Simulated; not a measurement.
Basis-set extrapolation for CH7NOSi2 (`C=N[SiH2][SiH2]O`) (PBE0-D4/def2-TZVP geometry, frozen core, the Gaussian-basis code of the program). Multiplicity 1, RHF reference.

```tsv
	def2-TZVPP	def2-QZVPP
HF	-749.250339	-749.276667
MP2 correlation	-0.846325	-0.909328
CCSD(T) correlation	-0.931490	not run
```

Energies in hartree. Use E(X) = E(∞) + A·exp(−7.88·√X) for Hartree–Fock and E(X) = E(∞) + B·X^(−2.97) for correlation, with X = 3 and 4, and add CCSD(T) minus MP2 of the smaller set to the MP2 limit.

What is the CCSD(T) energy at the basis-set limit?

HF limit: -749.276667 + (-0.026328) × 0.13774 = -749.28029. MP2 limit: -0.909328 + (-0.063003) × 0.74074 = -0.95600. Higher-order term: -0.931490 − (-0.846325) = -0.08517. Total: -750.32146 hartree, 366.6 kJ/mol below CCSD(T)/def2-TZVPP.

Wall times of runs on this molecule (12 atoms): PBE0-D4/def2-TZVPP single point, 3.6 s; CCSD(T)/def2-TZVPP single point, 3.3 min. They ran on 4 threads of Arm Neoverse V1. The hosts were shared with other jobs. The program was a development build.
